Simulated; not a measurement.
Results of a calculation; reference values are marked as such.
Task: These are the eigenvalues of the occupied orbitals of an atom or ion with whole-number occupations (Ry). Level of theory: scalar-relativistic Kohn-Sham, LDA (Slater exchange, Perdew-Wang correlation), spin-polarised, spherical densities, finite nucleus; Fermi nuclear charge, rms radius of each element as measured or else 0.836 A^(1/3) + 0.57 fm (a radial shooting solver on a logarithmic mesh with Libxc functionals).

1s up: -15570.09
1s down: -15570.09
2s up: -3228.831
2s down: -3228.830
2p up: -2360.032
2p down: -2360.031
3s up: -873.5923
3s down: -873.5914
3p up: -643.0551
3p down: -643.0543
3d up: -513.4431
3d down: -513.4423
4s up: -254.6342
4s down: -254.6331
4p up: -180.1650
4p down: -180.1639
4d up: -130.9755
4d down: -130.9744
4f up: -86.67834
4f down: -86.67726
5s up: -69.00057
5s down: -68.99871
5p up: -43.89392
5p down: -43.89198
5d up: -25.70157
5d down: -25.69919
6s up: -14.06954
6s down: -14.06483
5f up: -9.25305
5f down: -9.24997
6p up: -6.95503
6p down: -6.94939
6d up: -1.95634
6d down: -1.93883
7s up: -1.61446
7s down: -1.56783
7p up: -0.42474
7p down: -0.35991

Which element is it, and in what charge state? The configuration may be excited. Open shells, if any, are filled with parallel spins first.

Result: Z = 116, livermorium, charge 0: Lv in [Rn] 5f14 6d10 7s2 7p4. The list shows which subshells hold electrons but not how many an open one holds; the 1s level, -7785 hartree, gives Z - s = 124.8 by -(Z - s)^2/2, which with screening and relativity narrows Z to a few neighbours, and the depths of the outer levels then fix element, charge and occupations together.

The run behind this took 0.39 s (wall time) on one thread (processor not recorded).
